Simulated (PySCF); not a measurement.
PySCF input file for Cl₂H₄OSi₂, SMILES [SiH3]O[SiH](Cl)Cl, r2SCAN/def2-TZVP. The structure is a stationary point at ωB97X-D3(BJ)/def2-SVP. The values are those of a single conformer.

```python
import numpy as np
from pyscf import gto, scf, dft, lo
from pyscf.data import radii
from pyscf.prop.polarizability import rks as pol

mol = gto.M(
    atom='''
    Si   -2.27048520   -0.48227254    0.44891104
    O    -0.78677535    0.01474536    1.05537532
    Si    0.67790905    0.37643797    0.43342026
    Cl    0.41000315    1.47179367   -1.28237068
    Cl    1.66025019   -1.34806786   -0.07307185
    H    -2.05220807   -1.32306532   -0.76025938
    H    -3.08209337    0.71261126    0.09616061
    H    -2.94883239   -1.26917953    1.50961215
    H     1.47909571    1.14001572    1.40136897
    ''',
    basis='def2-TZVP',
    charge=0,
    spin=0,
    max_memory=1600,
    verbose=4,
)
mf = dft.RKS(mol, xc='r2scan').density_fit(auxbasis='def2-universal-jkfit')
mf.grids.level = 4
mf.conv_tol = 1e-10
mf.max_cycle = 100
mf.kernel()
mf.analyze()

# [left out here: the lines that compute and print the populations, bond orders and multipoles]
```

It prints:

```
PySCF version 2.14.0

[INPUT] verbose = 4
[INPUT] num. atoms = 9
[INPUT] num. electrons = 74
[INPUT] charge = 0
[INPUT] spin (= nelec alpha-beta = 2S) = 0
[INPUT] symmetry False subgroup None
[INPUT] Mole.unit = angstrom
[INPUT] Symbol           X                Y                Z      unit          X                Y                Z       unit  Magmom
[INPUT]  1 Si    -2.270485200000  -0.482272540000   0.448911040000 AA   -4.290595197878  -0.911363017998   0.848318919894 Bohr   0.0
[INPUT]  2 O     -0.786775350000   0.014745360000   1.055375320000 AA   -1.486789933059   0.027864692008   1.994370313425 Bohr   0.0
[INPUT]  3 Si     0.677909050000   0.376437970000   0.433420260000 AA    1.281062441864   0.711364666187   0.819045588238 Bohr   0.0
[INPUT]  4 Cl     0.410003150000   1.471793670000  -1.282370680000 AA    0.774793663709   2.781286948168  -2.423329375372 Bohr   0.0
[INPUT]  5 Cl     1.660250190000  -1.348067860000  -0.073071850000 AA    3.137418157357  -2.547479052729  -0.138085783915 Bohr   0.0
[INPUT]  6 H     -2.052208070000  -1.323065320000  -0.760259380000 AA   -3.878111202922  -2.500231099710  -1.436682011832 Bohr   0.0
[INPUT]  7 H     -3.082093370000   0.712611260000   0.096160610000 AA   -5.824312359638   1.346640114681   0.181717216871 Bohr   0.0
[INPUT]  8 H     -2.948832390000  -1.269179530000   1.509612150000 AA   -5.572485604347  -2.398401714604   2.852753517816 Bohr   0.0
[INPUT]  9 H      1.479095710000   1.140015720000   1.401368970000 AA    2.795085803919   2.154317488499   2.648203552764 Bohr   0.0

nuclear repulsion = 440.76452335044
number of shells = 79
number of NR pGTOs = 330
number of NR cGTOs = 203
basis = def2-TZVP
ecp = {}


[settings echo left out]
init E= -1577.39197737656
  HOMO = -0.351224066032559  LUMO = -0.063396627586344  gap/eV = 7.83218
cycle= 1 E= -1577.02019535816  delta_E= 0.372  |g|= 0.846  |ddm|= 2.48
  HOMO = -0.168159893204388  LUMO = -0.00796136125557508  gap/eV = 4.35922
cycle= 2 E= -1576.57215240855  delta_E= 0.448  |g|= 1.71  |ddm|= 1.31
  HOMO = -0.286924147707639  LUMO = -0.0301951897537035  gap/eV = 6.98595
cycle= 3 E= -1577.13419287087  delta_E= -0.562  |g|= 0.19  |ddm|= 0.994
  HOMO = -0.29684841357112  LUMO = -0.0218843264912961  gap/eV = 7.48215
cycle= 4 E= -1577.14139182703  delta_E= -0.0072  |g|= 0.0854  |ddm|= 0.204
  HOMO = -0.297780939585366  LUMO = -0.0245627211377431  gap/eV = 7.43465
cycle= 5 E= -1577.14295853368  delta_E= -0.00157  |g|= 0.0248  |ddm|= 0.0745
  HOMO = -0.296896010616084  LUMO = -0.0239745300723873  gap/eV = 7.42657
cycle= 6 E= -1577.14311288936  delta_E= -0.000154  |g|= 0.00638  |ddm|= 0.0211
  HOMO = -0.297245152150209  LUMO = -0.0240313900615882  gap/eV = 7.43453
cycle= 7 E= -1577.14312307151  delta_E= -1.02e-05  |g|= 0.000993  |ddm|= 0.00513
  HOMO = -0.297208817187921  LUMO = -0.0240389132121804  gap/eV = 7.43333
cycle= 8 E= -1577.14312329379  delta_E= -2.22e-07  |g|= 0.000304  |ddm|= 0.00103
  HOMO = -0.297216014656392  LUMO = -0.0240431798748337  gap/eV = 7.43341
cycle= 9 E= -1577.1431233172  delta_E= -2.34e-08  |g|= 7.89e-05  |ddm|= 0.000255
  HOMO = -0.297221377074789  LUMO = -0.0240431175626794  gap/eV = 7.43356
cycle= 10 E= -1577.14312331871  delta_E= -1.51e-09  |g|= 1.36e-05  |ddm|= 7.49e-05
  HOMO = -0.297221261217763  LUMO = -0.0240430040678687  gap/eV = 7.43356
cycle= 11 E= -1577.14312331874  delta_E= -2.91e-11  |g|= 7.37e-06  |ddm|= 1.54e-05
  HOMO = -0.297220567790269  LUMO = -0.0240427244965167  gap/eV = 7.43355
Extra cycle  E= -1577.14312331873  delta_E= 1.05e-11  |g|= 1.06e-05  |ddm|= 1.45e-05
converged SCF energy = -1577.14312331873
**** SCF Summaries ****
Total Energy =                       -1577.143123318728385
Nuclear Repulsion Energy =             440.764523350440129
One-electron Energy =                -3058.528808907767598
Two-electron Energy =                 1040.621162238599027
Two-electron Coulomb Energy =         1149.099135207274458
DFT Exchange-Correlation Energy =     -108.477972968675545
HOMO-LUMO gap [eV] =                     7.433547745977367
**** MO energy ****
MO #1   energy= -101.195905543206  occ= 2
MO #2   energy= -101.195304076404  occ= 2
MO #3   energy= -65.9151527202766  occ= 2
MO #4   energy= -65.8549595391987  occ= 2
MO #5   energy= -18.9809894566151  occ= 2
MO #6   energy= -9.37402969389455  occ= 2
MO #7   energy= -9.37343975329586  occ= 2
MO #8   energy= -7.11517456694497  occ= 2
MO #9   energy= -7.11462483728523  occ= 2
MO #10  energy= -7.11030620381201  occ= 2
MO #11  energy= -7.11015932064469  occ= 2
MO #12  energy= -7.10965957196031  occ= 2
MO #13  energy= -7.10958193601412  occ= 2
MO #14  energy= -5.28450811739519  occ= 2
MO #15  energy= -5.23171479243286  occ= 2
MO #16  energy= -3.62757023101083  occ= 2
MO #17  energy= -3.62662040739777  occ= 2
MO #18  energy= -3.62371033679349  occ= 2
MO #19  energy= -3.57466410030425  occ= 2
MO #20  energy= -3.5718303255728   occ= 2
MO #21  energy= -3.57173902168704  occ= 2
MO #22  energy= -0.981818226166169 occ= 2
[...]
pop of  0 Si 6pz          0.00005
pop of  0 Si 3dxy         0.01182
pop of  0 Si 3dyz         0.00906
pop of  0 Si 3dz^2        0.00607
pop of  0 Si 3dxz         0.00856
pop of  0 Si 3dx2-y2      0.00747
pop of  0 Si 4dxy         0.00241
pop of  0 Si 4dyz         0.00232
pop of  0 Si 4dz^2        0.00119
pop of  0 Si 4dxz         0.00206
pop of  0 Si 4dx2-y2      0.00095
pop of  0 Si 4f-3         0.00039
pop of  0 Si 4f-2         0.00065
pop of  0 Si 4f-1         0.00068
pop of  0 Si 4f+0         0.00015
pop of  0 Si 4f+1         0.00011
pop of  0 Si 4f+2         0.00028
pop of  0 Si 4f+3         0.00049
pop of  1 O 1s            1.99995
pop of  1 O 2s            1.63497
pop of  1 O 3s            0.00138
pop of  1 O 4s            0.00105
pop of  1 O 5s            0.00013
pop of  1 O 2px           1.56444
pop of  1 O 2py           1.80149
pop of  1 O 2pz           1.79044
pop of  1 O 3px           0.00144
pop of  1 O 3py           0.00507
pop of  1 O 3pz           0.00483
pop of  1 O 4px           0.00297
pop of  1 O 4py           0.00102
pop of  1 O 4pz           0.00129
pop of  1 O 3dxy          0.00080
pop of  1 O 3dyz          0.00175
pop of  1 O 3dz^2         0.00205
pop of  1 O 3dxz          0.00263
pop of  1 O 3dx2-y2       0.00158
pop of  1 O 4dxy          0.00017
pop of  1 O 4dyz          0.00027
pop of  1 O 4dz^2         0.00031
pop of  1 O 4dxz          0.00038
pop of  1 O 4dx2-y2       0.00026
pop of  1 O 4f-3          0.00043
pop of  1 O 4f-2          0.00011
pop of  1 O 4f-1          0.00002
pop of  1 O 4f+0          0.00013
pop of  1 O 4f+1          0.00014
pop of  1 O 4f+2          0.00028
pop of  1 O 4f+3          0.00042
pop of  2 Si 1s           1.99998
pop of  2 Si 2s           1.99976
pop of  2 Si 3s           0.92614
pop of  2 Si 4s           0.00820
pop of  2 Si 5s           0.00026
pop of  2 Si 2px          1.99991
pop of  2 Si 2py          1.99991
pop of  2 Si 2pz          1.99991
pop of  2 Si 3px          0.59375
pop of  2 Si 3py          0.62813
pop of  2 Si 3pz          0.64911
pop of  2 Si 4px          0.01007
pop of  2 Si 4py          0.01514
pop of  2 Si 4pz          0.01505
pop of  2 Si 5px          0.00188
pop of  2 Si 5py          0.00071
pop of  2 Si 5pz          0.00107
pop of  2 Si 6px          0.00016
pop of  2 Si 6py          0.00003
pop of  2 Si 6pz          0.00005
pop of  2 Si 3dxy         0.01599
pop of  2 Si 3dyz         0.01428
pop of  2 Si 3dz^2        0.01334
pop of  2 Si 3dxz         0.01517
pop of  2 Si 3dx2-y2      0.01353
pop of  2 Si 4dxy         0.00366
pop of  2 Si 4dyz         0.00381
pop of  2 Si 4dz^2        0.00213
pop of  2 Si 4dxz         0.00346
pop of  2 Si 4dx2-y2      0.00210
pop of  2 Si 4f-3         0.00078
pop of  2 Si 4f-2         0.00159
pop of  2 Si 4f-1         0.00139
pop of  2 Si 4f+0         0.00060
pop of  2 Si 4f+1         0.00053
pop of  2 Si 4f+2         0.00104
pop of  2 Si 4f+3         0.00112
pop of  3 Cl 1s           1.99999
pop of  3 Cl 2s           1.99978
pop of  3 Cl 3s           1.86014
pop of  3 Cl 4s           0.00157
pop of  3 Cl 5s           0.00018
pop of  3 Cl 2px          1.99994
pop of  3 Cl 2py          1.99994
pop of  3 Cl 2pz          1.99993
pop of  3 Cl 3px          1.90569
pop of  3 Cl 3py          1.81778
pop of  3 Cl 3pz          1.67208
pop of  3 Cl 4px          0.00122
pop of  3 Cl 4py          0.00179
pop of  3 Cl 4pz          0.00219
pop of  3 Cl 5px          0.00021
pop of  3 Cl 5py          0.00035
pop of  3 Cl 5pz          0.00064
pop of  3 Cl 6px          0.00009
pop of  3 Cl 6py          0.00014
pop of  3 Cl 6pz          0.00019
pop of  3 Cl 3dxy         0.00167
pop of  3 Cl 3dyz         0.00858
pop of  3 Cl 3dz^2        0.00654
pop of  3 Cl 3dxz         0.00353
pop of  3 Cl 3dx2-y2      0.00167
pop of  3 Cl 4dxy         0.00020
pop of  3 Cl 4dyz         0.00048
pop of  3 Cl 4dz^2        0.00052
pop of  3 Cl 4dxz         0.00039
pop of  3 Cl 4dx2-y2      0.00019
pop of  3 Cl 4f-3         0.00004
pop of  3 Cl 4f-2         0.00026
pop of  3 Cl 4f-1         0.00074
pop of  3 Cl 4f+0         0.00032
pop of  3 Cl 4f+1         0.00021
pop of  3 Cl 4f+2         0.00032
pop of  3 Cl 4f+3         0.00005
pop of  4 Cl 1s           1.99999
pop of  4 Cl 2s           1.99978
pop of  4 Cl 3s           1.85874
pop of  4 Cl 4s           0.00162
pop of  4 Cl 5s           0.00018
pop of  4 Cl 2px          1.99994
pop of  4 Cl 2py          1.99993
pop of  4 Cl 2pz          1.99994
pop of  4 Cl 3px          1.83697
pop of  4 Cl 3py          1.65797
pop of  4 Cl 3pz          1.89626
pop of  4 Cl 4px          0.00164
pop of  4 Cl 4py          0.00227
pop of  4 Cl 4pz          0.00150
pop of  4 Cl 5px          0.00033
pop of  4 Cl 5py          0.00063
pop of  4 Cl 5pz          0.00024
pop of  4 Cl 6px          0.00013
pop of  4 Cl 6py          0.00019
pop of  4 Cl 6pz          0.00012
pop of  4 Cl 3dxy         0.00760
pop of  4 Cl 3dyz         0.00439
pop of  4 Cl 3dz^2        0.00305
pop of  4 Cl 3dxz         0.00175
pop of  4 Cl 3dx2-y2      0.00542
pop of  4 Cl 4dxy         0.00046
pop of  4 Cl 4dyz         0.00039
pop of  4 Cl 4dz^2        0.00022
pop of  4 Cl 4dxz         0.00018
pop of  4 Cl 4dx2-y2      0.00053
pop of  4 Cl 4f-3         0.00032
pop of  4 Cl 4f-2         0.00031
pop of  4 Cl 4f-1         0.00028
pop of  4 Cl 4f+0         0.00020
pop of  4 Cl 4f+1         0.00010
pop of  4 Cl 4f+2         0.00017
pop of  4 Cl 4f+3         0.00063
pop of  5 H 1s            1.09691
pop of  5 H 2s            0.00390
pop of  5 H 3s            0.00086
pop of  5 H 2px           0.00035
pop of  5 H 2py           0.00139
pop of  5 H 2pz           0.00290
pop of  6 H 1s            1.09463
pop of  6 H 2s            0.00400
pop of  6 H 3s            0.00080
pop of  6 H 2px           0.00122
pop of  6 H 2py           0.00319
pop of  6 H 2pz           0.00026
pop of  7 H 1s            1.08897
pop of  7 H 2s            0.00422
pop of  7 H 3s            0.00063
pop of  7 H 2px           0.00088
pop of  7 H 2py           0.00122
pop of  7 H 2pz           0.00248
pop of  8 H 1s            1.08673
pop of  8 H 2s            0.00599
pop of  8 H 3s            0.00120
pop of  8 H 2px           0.00186
pop of  8 H 2py           0.00168
pop of  8 H 2pz           0.00248
 [note: PySCF takes these on meta-Lowdin orbitals]
 ** Mulliken atomic charges  **
charge of    0Si =      0.74862
charge of    1O =     -0.82219
charge of    2Si =      1.05625
charge of    3Cl =     -0.28954
charge of    4Cl =     -0.28437
charge of    5H =     -0.10631
charge of    6H =     -0.10411
charge of    7H =     -0.09840
charge of    8H =     -0.09995
Dipole moment(X, Y, Z, Debye): -0.77680,  0.11677,  0.65424
Mulliken charges [ 0.3588 -0.4309  0.6421 -0.2308 -0.2266 -0.0301 -0.0362 -0.0366 -0.0098] spin [0. 0. 0. 0. 0. 0. 0. 0. 0.]
lowdin charges [ 0.1968 -0.022  -0.5019  0.2485  0.251  -0.0428 -0.0461 -0.0454 -0.0381] spin [0. 0. 0. 0. 0. 0. 0. 0. 0.]
meta_lowdin charges [ 0.7486 -0.8222  1.0562 -0.2895 -0.2844 -0.1063 -0.1041 -0.0984 -0.0999] spin [0. 0. 0. 0. 0. 0. 0. 0. 0.]
IAO charges [ 0.8781 -0.8805  1.1735 -0.3144 -0.3109 -0.1405 -0.1387 -0.1318 -0.1347] spin [0. 0. 0. 0. 0. 0. 0. 0. 0.]
bond order Si1-O2: Mayer 1.058, Wiberg (Lowdin) 1.495
bond order Si1-Si3: Mayer 0.067, Wiberg (Lowdin) 0.214
bond order O2-Si3: Mayer 1.222, Wiberg (Lowdin) 1.639
bond order Si3-Cl4: Mayer 1.159, Wiberg (Lowdin) 1.844
bond order Si3-Cl5: Mayer 1.180, Wiberg (Lowdin) 1.867
bond order Si1-H6: Mayer 0.942, Wiberg (Lowdin) 0.963
bond order Si1-H7: Mayer 0.943, Wiberg (Lowdin) 0.969
bond order Si1-H8: Mayer 0.947, Wiberg (Lowdin) 0.970
bond order Si3-H9: Mayer 0.932, Wiberg (Lowdin) 0.927
dipole / D [-0.7768  0.1168  0.6542] traceless quadrupole (Buckingham) / D A [[ 2.8068  2.3317  1.4315]
 [ 2.3317 -1.3471  1.3864]
 [ 1.4315  1.3864 -1.4597]]
ESP charges [ 0.3138 -0.1623  0.0586 -0.0668 -0.061  -0.0505 -0.0497 -0.0509  0.0688]
Isotropic polarizability 73.2017578665
Polarizability anisotropy 7.47427620987
 [note: both in bohr^3. This anisotropy is formed from the diagonal elements alone (76.79, 74.40, 68.41) and depends on the axes; the true, rotation-invariant one also takes in the off-diagonal elements (xy -2.86, xz -2.23, yz -4.33) and is larger]
```

Self-consistency was reached.

Cost: roughly 10 core-minutes.
